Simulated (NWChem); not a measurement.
|  | SMILES | formula | geometry optimised at |
|---|---|---|---|
| A | Nc1ccsc1 | C4H5NS | B3LYP/6-31G* (spherical d) |
| B | FB1C=CC1(F)F | C3H2BF3 | B3LYP/6-31G* (spherical d) |
| C | Cc1nccs1 | C4H5NS | B3LYP/6-31G* (spherical d) |
| D | FB1CC(F)=C1F | C3H2BF3 | B3LYP/6-31G* (spherical d) |

### Question
Rank by dipole moment, lowest first, as NWChem gives it at B3LYP/def2-TZVP. Flexible species stand in one conformer each, which need not be the lowest.

### Answer
C (1.20 D), D (1.54 D), A (1.80 D), B (3.09 D)
